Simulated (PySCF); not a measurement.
A small calculation by hand: refractive index and permittivity of the vapour

In2(mu-F)2(Me)4 (C₄H₁₂F₂In₂), SMILES [In]([CH3])([F])[CH3].[CH3][In]([CH3])[F] (of the two monomers; the molecule is their bridged dimer), neutral, multiplicity 1.

Geometry optimised at PBE0-D3(BJ)/def2-SVP. The isomer is the one that the SMILES or the coordinates give; other isomers of the formula were not compared. The def2 effective core potentials stand for the cores of In; spin–orbit coupling is left out.

PBE/def2-SVP (PySCF) gives a mean static polarisability of 109.3 bohr³ and a dipole moment of 0.02 D. Take an ideal gas at 298.15 K and 1 bar, whether or not the substance is that volatile.

Q: Work out n − 1 in the optical limit and the static ε − 1.

A: 
Polarisability volume α' = 109.3 × 0.148185 = 16.20 Å³. Number density N = p/kT = 2.43e-5 Å⁻³.
Dilute limit of Lorentz–Lorenz: n − 1 = 2π N α' = 0.0025.
Orientation term of Debye: μ²/(3kT) = 8.098 Å³ × μ²(D²) = 0.00 Å³.
ε − 1 = 4π N (α' + μ²/3kT) = 0.0049. With no permanent dipole, ε equals n² in this model. Vibrational polarisation and dispersion are left out.
